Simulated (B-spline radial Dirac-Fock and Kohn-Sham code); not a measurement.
Ionisation of each subshell: At⁵⁸⁺

System: astatine as At⁵⁸⁺, configuration [Ar] 3d9; nuclear rms radius 5.5391 fm (A = 210).

Method: Dirac-Fock energy differences between relaxed states, corrected for Breit and QED terms. Computed with a B-spline atomic structure program. The model has no electron correlation. Energies are counted from the vacuum level.

All terms are in eV, carry their sign (relaxation lowers the binding energy) and add up to the binding energy; ⟨r⟩ is the mean radius of the orbital in the initial state.

| subshell | −ε (Koopmans) | relaxation | Breit | self-energy | vacuum polarisation | binding energy | ⟨r⟩ (bohr) |
| --- | --- | --- | --- | --- | --- | --- | --- |
| 1s | 99997.3 | -53.22 | -363.52 | -249.90 | 55.94 | 99386.6 | 0.015 |
| 2s | 21147.6 | -18.47 | -44.44 | -39.20 | 8.34 | 21053.8 | 0.063 |
| 2p1/2 | 20462.5 | -22.80 | -72.74 | -2.27 | 0.73 | 20365.4 | 0.052 |
| 2p3/2 | 17841.0 | -18.92 | -41.37 | -3.60 | -0.23 | 17776.8 | 0.061 |
| 3s | 7655.6 | -2.77 | -9.97 | -9.75 | 2.03 | 7635.1 | 0.161 |
| 3p1/2 | 7357.5 | -3.44 | -16.15 | -0.91 | 0.21 | 7337.2 | 0.152 |
| 3p3/2 | 6724.2 | -2.64 | -8.95 | -1.11 | -0.06 | 6711.4 | 0.167 |
| 3d | 6193.1 | -3.73 | -6.26 | 0.26 | -0.06 | 6183.3 | 0.149 |

For the deepest level, K (1s), the Breit terms make up -0.366 % of the binding energy, QED -0.195 % and orbital relaxation -0.054 %.

Going to the tabulated ground configuration of the next ion removes an electron from M4,5 (3d), computed at 6183.3 eV. NIST lists 6122 ± 6 eV as the ionisation energy of this species (theoretical), -61.28 eV from the computed value. Where a p, d or f shell is open in either ion the computed value averages over both j values and all terms, while the table refers to the lowest levels; that difference holds spin-orbit splitting (largest in heavy or highly charged ions), term energies where several electrons share open shells, and correlation, and it can reach 10 % or more.
